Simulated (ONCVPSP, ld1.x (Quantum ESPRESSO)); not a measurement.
Hardness and transferability of assorted potentials

Generated with ld1.x 7.5 (TM, RRKJ, ultrasoft, PAW), atompaw 4.2 or ONCVPSP 4.0.1. The cutoff is in Ry: for ld1.x and atompaw files where the sum of valence levels is converged to 10 mRy in a Bessel basis, for ONCV files where the hardest occupied wave has 1 mHa per electron of residual kinetic energy. The error is the largest all-electron minus pseudo excitation energy over each file’s own test configurations (ionisations up to +4, promotions, holes and added fractions of an electron), all of which were solved. The labels leave out finer settings (local radius, basis sizes, second energies), which also bear on the numbers. Spin-polarised tests are not counted. The rows are a selection from randomly drawn settings: files with unsolved tests, undetermined cutoffs or missed reference levels are left out.

A true bound ghost makes a file unfit for plane-wave use even where its test errors are small: the radial tests pick states by their node count and pass the ghost by.

| element | potential | cutoff (Ry) | largest error (meV) | bound ghosts |
| --- | --- | --- | --- | --- |
| B | ONCV, Wu-Cohen, scalar-relativistic, rc 0.75/4.00/4.20 (spd), local smoothed, core correction no, reference 1s2 2s1.5 2p1.5, qcut 20.8/2.7/2.7, projectors 2/2/1 | 266 | +1415 | none |
| C | ONCV, PBEsol, non-relativistic, rc 1.05/3.00 (sp), local s, core correction no, reference 2s2 2p1.5, qcut 7.2/3.6, projectors 0/2 | 41 | +1026 | none |
| Tc | ONCV, PBE, scalar-relativistic, rc 2.25/2.40/2.15 (spd), local smoothed, core correction yes, reference 4d5 5s2, qcut 2.5/3.5/5.9, projectors 2/3/3 | 65 | -72 | p |
| Xe | ultrasoft, PBE, scalar-relativistic, rc 1.70/2.05/1.85 (spd), local smoothed, core correction yes, reference 5s2 5p6 | 12 | -176 | s |
| Tb | TM, LDA (PZ), scalar-relativistic, rc 3.15/3.60/2.65/3.34 (spdf), local s, core correction no, reference 5d1 6s1.5 6p0 | 15 | +176 | none |
| Po | ONCV, PBEsol, fully relativistic, rc 1.80/2.20/1.25 (spd), local smoothed, core correction yes, reference 5d10 6s2 6p4, qcut 2.9/3.5/6.9, projectors 1/3/1 | 81 | +16 | s, p3/2 |
| Np | ONCV, PBE, fully relativistic, rc 2.50/2.80/1.60/1.05 (spdf), local smoothed, core correction yes, reference 5d10 5f4 6s2 6p6 6d1 7s0.5, qcut 4.3/6.2/11.7/10.4, projectors 3/2/2/2 | 181 | +42 | s, p3/2, p1/2, d3/2 |

Q: Fill in the row for Al: ultrasoft, PBEsol, non-relativistic, rc 1.80/2.80 (sp), local smoothed, core correction yes, reference 3s2 3p1.

A: cutoff 8 Ry, largest error +29 meV, bound ghosts: none.

Q: Fill in the row for Mn: ONCV, PBE, scalar-relativistic, rc 1.40/0.90/1.45/1.40 (spdf), local smoothed, core correction yes, reference 3s2 3p6 3d5 4s1.5, qcut 7.6/9.9/11.8/7.8, projectors 3/2/2/3.

A: cutoff 99 Ry, largest error +0.4 meV, bound ghosts: none.

Q: Fill in the row for Fr: ONCV, PBE, fully relativistic, rc 2.70/3.60/3.05 (spd), local smoothed, core correction yes, reference 6s2 6p6 7s0.75, qcut 5.3/3.5/3.7, projectors 2/2/3.

A: cutoff 17 Ry, largest error -0.6 meV, bound ghosts: d5/2, d3/2.

Timing: 10 timed runs behind this took 1.4 to 13 s of wall time each (median 5 s), on one thread (processor not recorded).
